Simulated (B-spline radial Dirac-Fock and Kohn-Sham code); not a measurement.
# Compton profile of Lr³⁸⁺

System: the Lr³⁸⁺ ion, configuration 1s2 2s2 2p6 3s2 3p6 3d10 4s2 4p6 4d10 4f14 5s2 5p3.

The run's input, task.json:

```json
{"items": [{
  "Z": 103,
  "q": 38,
  "cfg": [[1, 0, 2], [2, 0, 2], [2, 1, 6], [3, 0, 2], [3, 1, 6], [3, 2, 10], [4, 0, 2], [4, 1, 6], [4, 2, 10], [4, 3, 14], [5, 0, 2], [5, 1, 3]],
  "A": 266,
  "rrms": 5.9465,
  "do": ["scatter"],
  "s": [0.0, 0.05, 0.1, 0.15, 0.2, 0.25, 0.3, 0.35, 0.4, 0.45, 0.5, 0.6, 0.7, 0.8, 0.9, 1.0, 1.1, 1.2, 1.4, 1.6, 1.8, 2.0, 2.5, 3.0, 3.5, 4.0, 5.0, 6.0],
  "pz": [0, 0.1, 0.2, 0.3, 0.4, 0.5, 0.6, 0.8, 1.0, 1.2, 1.4, 1.6, 1.8, 2.0, 2.5, 3.0, 4.0, 5.0, 7.0, 10.0, 15.0, 20.0, 30.0, 40.0, 60.0, 100.0],
  "hv_scatter": [1000, 2000, 8047.8, 20000, 30000, 50000, 200000, 500000]
}]}
```

Run with: `python xray_run.py task.json out`

Calculated with an atomic code on a B-spline grid, using the impulse approximation on relativistic Hartree-Fock (Dirac-Fock) wave functions, averaged over the configuration. pz is in atomic units of momentum; subshell profiles are per electron, for a selection of subshells; open shells are spread over both j values by their weights.

```
 pz   J total   J 3s1/2   J 4f7/2   J 5s1/2   J 5p3/2
  2     2.642    0.0467    0.0376    0.0865     0.102
2.5     2.535    0.0455    0.0376    0.0627    0.0893
  3     2.423    0.0441    0.0376    0.0444    0.0735
  4     2.209    0.0406    0.0375    0.0261    0.0415
  5     2.028    0.0366    0.0372    0.0233    0.0212
  7     1.695    0.0278    0.0350    0.0186    0.0140
 10     1.175    0.0159    0.0268   0.00501   0.00765
 15    0.6248   0.00562    0.0114   0.00311   0.00173
 20    0.3661   0.00375   0.00386  0.000995   0.00131
 30    0.1517   0.00304  0.000408  0.000338  0.000177
 40   0.07530   0.00126  5.13e-05  0.000186  0.000123
 60   0.02552  0.000150  1.59e-06  1.78e-05  5.83e-05
100  0.006485  9.83e-05    < 1e-6  9.19e-06  5.65e-06
```

Question: What is the peak value J(0), and which subshell contributes most to it?

Answer: J(0) = 2.866. The 5s1/2 subshell gives the largest part, 11 %.

Mean momentum ⟨p⟩ by subshell (a.u.): 1s1/2 142, 2s1/2 50.0, 2p1/2 64.2, 2p3/2 47.3, 3s1/2 24.2, 3p1/2 28.7, 3p3/2 23.7, 3d3/2 28.4, 3d5/2 27.1, 4s1/2 13.2, 4p1/2 14.8, 4p3/2 12.9, 4d3/2 14.6, 4d5/2 14.0, 4f5/2 15.7, 4f7/2 15.4, 5s1/2 7.83, 5p1/2 8.54, 5p3/2 7.76.
